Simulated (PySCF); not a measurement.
## One change to the structure, seen by NMR

Starting compound: `C=C1C=CO[SiH2]1`, C₄H₆OSi.

1H NMR (400 MHz, computed): δ 6.81 (d, 1H), 6.21 (br s, 1H), 6.12 (d, 1H), 5.56 (br s, 1H), 5.30 (s, 2H). 13C{1H} NMR (computed): δ 162.6 (CH), 151.7 (C), 126.2 (CH2), 120.2 (CH).

- σ from GIAO-PBE0/pcSseg-1
- structure optimised with GFN2-xTB
- code: PySCF 2.14.0 with density-fitted response routines
- in vacuum, one averaged value for each set of equivalent atoms, single conformer, no relativistic terms

Scale: TMS for 1H (31.72 ppm), 13C (186.93 ppm) (reference shieldings calculated alike). Where no couplings were computed, multiplicities follow the n + 1 count of equivalent neighbours, and m marks all less simple cases (inequivalent or close neighbours, rings, F or P nearby). Shifts are as computed. Against solution values, carbons near 30 ppm lie about +3 ppm off and those near 130 ppm about +5 ppm. Of 1211 compounds with measured shifts, 218 miss one by over three times the rms of a fit or turn the order of signals round; such compounds aren't used in these exercises.

(1) What are the spectra after this edit: CH2 inserted into a C-C bond, giving `C=C1CC=CO[SiH2]1`?

(2) What are the spectra after this edit: SiH2 inserted into a C-C bond, giving `C=C1[SiH2]C=CO[SiH2]1`?

(3) What are the spectra after this edit: H on Si replaced by cBu, giving `C=C1C=CO[Si@H]1C1CCC1`?

## Answers

(1) 1H NMR (400 MHz, computed): δ 6.57 (d, 1H), 6.15 (br s, 1H), 5.70 (br s, 1H), 5.33 (s, 2H), 4.77 (m, 1H), 3.14 (m, 2H). 13C{1H} NMR (computed): δ 149.1 (C), 149.1 (CH), 132.9 (CH2), 107.3 (CH), 38.3 (CH2).

(2) 1H NMR (400 MHz, computed): δ 7.21 (d, 1H), 7.00 (m, 1H), 6.90 (m, 1H), 5.32 (s, 2H), 4.81 (m, 2H), 4.48 (m, 1H). 13C{1H} NMR (computed): δ 163.9 (CH), 155.1 (CH2), 145.1 (C), 93.3 (CH).

(3) 1H NMR (400 MHz, computed): δ 6.87 (d, 1H), 6.05 (br s, 1H), 6.04 (d, 1H), 5.39 (br s, 1H), 5.25 (m, 1H), 2.41 (m, 1H), 2.31 (m, 1H), 2.19 (m, 1H), 2.11 (m, 1H), 2.08 (m, 1H), 2.03 (m, 1H), 1.97 (m, 1H). 13C{1H} NMR (computed): δ 161.7 (CH), 152.1 (C), 124.6 (CH2), 121.2 (CH), 22.1 (CH2), 22.1 (CH2), 21.8 (CH), 21.6 (CH2).

Timing: 4 timed runs behind this (PBE0/pcSseg-1 NMR shielding; inputs of 12 to 22 atoms) took 8.4 to 54 s of wall time each, on one thread of AMD EPYC 9R45 or Arm Neoverse V1. The hosts were shared with other jobs, which can slow a run.
